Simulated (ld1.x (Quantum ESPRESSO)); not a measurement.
Cutoff test, francium, TM

* Element: francium
* Generator: ld1.x (Quantum ESPRESSO) 7.5
* Type: norm-conserving Troullier–Martins (Kleinman–Bylander form)
* Functional: PBE
* Relativity: fully relativistic
* Frozen core: [Xe] 4f14 5d10
* Valence charge: 9
* Reference configuration: 6s2 6p6 6d0 7s0.5 7p0.5
* Partial waves: 6s (bound): rc 2.20 bohr; 6p (bound): rc 3.10 bohr; 6d (bound, empty): rc 4.20 bohr
* Local potential: all-electron potential smoothed inside 2.35 bohr (lloc = -1)
* Core correction: Bessel-smoothed model core inside 1.65 bohr

Open shells are filled in proportion to 2j + 1 (rel_dist='average').

Occupied shells without a wave of their own: 7p, 7s. They enter only through the test configuration that unscreens the potential, and ld1.x also counts them in the model core charge.

The pseudo-atom Hamiltonian at the reference potential is diagonalised in spherical Bessel functions j_l(qr) that vanish at 20 bohr, with q² up to the cutoff. All-electron valence levels (Ry): 6s -2.1315, 7s -0.1890, 6p1/2 -1.1972, 7p1/2 -0.0824, 6p3/2 -0.8614, 7p3/2 -0.0672, 6d3/2 -0.0505, 6d5/2 -0.0441.

Q: How do the lowest levels (Ry) of each channel move with the cutoff, and are there ghosts?

A:

```csv
cutoff (Ry),s #1,s #2,s #3,p1/2 #1,p1/2 #2,p3/2 #1,p3/2 #2,d3/2 #1,d3/2 #2,d5/2 #1,d5/2 #2,f #1,f #2,Σ f·Δε (mRy)
8,-2.0493,-0.1832,-0.0126,-1.1960,-0.0825,-0.8584,-0.0668,-0.0492,0.0362,-0.0427,0.0406,0.0549,0.1665,180.2
12,-2.1128,-0.1881,-0.0141,-1.1965,-0.0828,-0.8604,-0.0668,-0.0492,0.0362,-0.0427,0.0406,0.0549,0.1664,41.5
21,-2.1223,-0.1890,-0.0144,-1.1970,-0.0828,-0.8609,-0.0668,-0.0492,0.0362,-0.0427,0.0406,0.0549,0.1663,19.2
30,-2.1294,-0.1902,-0.0148,-1.1970,-0.0828,-0.8609,-0.0668,-0.0492,0.0362,-0.0427,0.0406,0.0549,0.1663,4.3
45,-2.1310,-0.1905,-0.0149,-1.1970,-0.0828,-0.8609,-0.0668,-0.0492,0.0362,-0.0427,0.0406,0.0549,0.1663,1.0
55,-2.1313,-0.1905,-0.0149,-1.1970,-0.0828,-0.8609,-0.0668,-0.0492,0.0362,-0.0427,0.0406,0.0549,0.1663,0.2
400,-2.1314,-0.1905,-0.0149,-1.1970,-0.0828,-0.8609,-0.0668,-0.0492,0.0362,-0.0427,0.0406,0.0549,0.1663,0.0
```

Result: no extra level below or beside the all-electron valence levels (s, p1/2, p3/2, d3/2, d5/2, f tested); 10 mRy is reached at 30 Ry and 1 mRy at 45 Ry.

ld1.x takes every shell without a wave as core, so the model core holds the 7p, 7s electrons as well and exchange and correlation see them twice. This cancels in the reference configuration, but the file is broken for other ones, and its errors say nothing about a proper core correction.

Time and hardware: the run behind this took 4.1 s (wall time) on one thread (processor not recorded).
